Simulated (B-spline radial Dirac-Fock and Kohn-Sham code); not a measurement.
## Form factor and incoherent scattering function of U⁵²⁺

System: U⁵²⁺ in the configuration [Kr] 4d4.

The run's input, task.json:

```json
{"items": [{
  "Z": 92,
  "q": 52,
  "cfg": [[1, 0, 2], [2, 0, 2], [2, 1, 6], [3, 0, 2], [3, 1, 6], [3, 2, 10], [4, 0, 2], [4, 1, 6], [4, 2, 4]],
  "A": 238,
  "rrms": 5.8571,
  "do": ["scatter"],
  "s": [0.0, 0.05, 0.1, 0.15, 0.2, 0.25, 0.3, 0.35, 0.4, 0.45, 0.5, 0.6, 0.7, 0.8, 0.9, 1.0, 1.1, 1.2, 1.4, 1.6, 1.8, 2.0, 2.5, 3.0, 3.5, 4.0, 5.0, 6.0],
  "pz": [0, 0.1, 0.15, 0.21, 0.31, 0.46, 0.67, 0.98, 1.4, 2.1, 3.1, 4.5, 6.6, 9.7, 14.0, 21.0, 30.0, 44.0, 65.0, 95.0, 140.0],
  "hv_scatter": [2000, 5000, 10000, 20000, 30000, 200000, 500000, 1000000]
}]}
```

Launch: `python xray_run.py task.json out`

Calculated with a radial finite-basis atomic code, using configuration-average Dirac-Fock orbitals. f₀ is the Fourier transform of the spherical electron density, S the Waller-Hartree incoherent function, and s = sin θ/λ. The electron scattering factor follows from the Mott-Bethe formula f_e = 0.023934 Å⁻¹·(Z − f₀)/s².

```
s (Å⁻¹)      f₀       S  f_e (Å)
      0  40.000   0.000        –
   0.05  39.968   0.028  498.131
    0.1  39.873   0.113  124.760
   0.15  39.716   0.253   55.616
    0.2  39.497   0.447   31.415
   0.25  39.219   0.692   20.212
    0.3  38.884   0.984   14.125
   0.35  38.494   1.321   10.454
    0.4  38.052   1.699    8.070
   0.45  37.562   2.113    6.434
    0.5  37.028   2.559    5.263
    0.6  35.841   3.528    3.734
    0.7  34.524   4.571    2.807
    0.8  33.113   5.658    2.202
    0.9  31.642   6.760    1.783
      1  30.144   7.857    1.480
    1.1  28.649   8.935    1.253
    1.2  27.183   9.983    1.077
    1.4  24.420  11.972    0.825
    1.6  21.970  13.813    0.655
    1.8  19.875  15.507    0.533
      2  18.120  17.058    0.442
    2.5  14.862  20.331    0.295
      3  12.480  22.886    0.211
    3.5  10.459  24.982    0.159
      4   8.727  26.784    0.125
      5   6.334  29.720    0.082
      6   5.144  31.921    0.058
```

f₀ starts at the number of electrons, 40, and has fallen to half at s ≈ 1.79 Å⁻¹. The sum of ⟨r²⟩ over the electrons is 1.724 bohr². For an ion f_e diverges as s goes to zero, because of the net charge.
